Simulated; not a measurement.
Results of a calculation; reference values are marked as such.
Coulomb parameter of the 5f shell of the curium ion Cm3+ in the model configuration [Rn] 5f5 6d2, as a second difference U = [E(n + 0.25) + E(n - 0.25) - 2 E(n)] / (0.25)^2 with all orbitals relaxed. "Bare": the charge of the atom changes with n. "Screened": the 6d shell takes up the change at fixed total charge, which measures U(5f,5f) + U(6d,6d) - 2 U(5f,6d). Level of theory: scalar-relativistic Kohn-Sham, PBEsol, spin-unpolarised, spherical densities, point nucleus (a radial shooting solver on a logarithmic mesh with Libxc functionals).

case                 configuration  E - E(n) (eV)
start                 [Rn] 5f5 6d2          0.000
bare +0.25         [Rn] 5f5.25 6d2         -9.365
bare -0.25         [Rn] 5f4.75 6d2         10.326
screened +0.25  [Rn] 5f5.25 6d1.75         -3.209
screened -0.25  [Rn] 5f4.75 6d2.25          3.393

U(bare) = 15.379 eV, U(screened by 6d) = 2.945 eV, against the Slater integral F0(5f,5f) = 21.930 eV with frozen orbitals.

Timing: 5 timed runs behind this took 0.15 to 0.17 s of wall time each (median 0.16 s), on one thread (processor not recorded).
